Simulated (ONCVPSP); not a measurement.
## Which change was made? (Rn, ONCV)

```
Element                 : Rn
Generator               : ONCVPSP 4.0.1
Type                    : optimised norm-conserving Vanderbilt (ONCV)
Functional              : BLYP
Relativity              : fully relativistic
Frozen core             : [Kr] 4d10 4f14
Valence charge          : 26
Reference configuration : 5s2 5p6 5d10 6s2 6p4 (charge +2)
Partial waves           : 5s+6s: rc 1.30 bohr, ncon 4, nbas 8, qcut 11.2 1/bohr, 2 projectors; 5p+6p: rc 1.15 bohr, ncon 5, nbas 9, qcut 10.4 1/bohr, 3 projectors, debl 1.1 Ha; 5d: rc 1.00 bohr, ncon 4, nbas 8, qcut 9.4 1/bohr, 1 projector
Local potential         : polynomial inside 0.90 bohr (lpopt 2, dvloc0 0 Ha)
Core correction         : Teter function, fcfact 3, rcfact 1.5
```

Open shells are filled in proportion to 2j + 1.

Cutoffs, loose and tight: the cutoffs (Ha) at which the residual kinetic energy of the hardest occupied pseudo-wave falls to 1 and 0.1 mHa per electron. They do not see the model core or the augmentation charge, which bear on the density cutoff. Test errors are all-electron minus pseudo excitation energies from the reference, over the configurations 5s2 5p6 5d10 6s2 6p6; 5s2 5p6 5d10 6s2 6p5; 5s2 5p6 5d10 6s2 6p3; 5s2 5p6 5d9 6s2 6p6; variants that change the core or the reference have their own tests.

The base gives: outcome: generated; cutoff, loose: 53 Ha; cutoff, tight: 184 Ha; bound ghosts: none; GHOST(+) flags above zero: p1/2; largest test error (meV): -4.3.

Task: After one change the result is: outcome: failed: ERROR pspot: first pseudo wave function has node, program will stop. Which change was it?
A. s: nproj 4
B. core correction Teter function, fcfact 3, rcfact 1.2
C. core [Xe] 4f14 5d10, valence charge 8; reference 6s2 6p4; waves now 6s: rc 1.55 bohr, ncon 5, nbas 9, qcut 4.8 1/bohr, 2 projectors, debl 1 Ha; 6p: rc 1.55 bohr, ncon 4, nbas 7, qcut 4.9 1/bohr, local; local potential the p channel

Result: C. The others give: s: nproj 4 → outcome: generated, misses its reference levels by 0.20 eV; cutoff, loose: 53 Ha; cutoff, tight: 184 Ha; bound ghosts: none; GHOST(+) flags above zero: s, p1/2; largest test error (meV): -4.0 | core correction Teter function, fcfact 3, rcfact 1.2 → outcome: generated; cutoff, loose: 53 Ha; cutoff, tight: 184 Ha; bound ghosts: none; GHOST(+) flags above zero: p1/2; largest test error (meV): +5.1.

Run times: 4 timed runs behind this (1 unconverged or failed) lasted 0.37 to 11 s of wall time each, on one thread (processor not recorded).
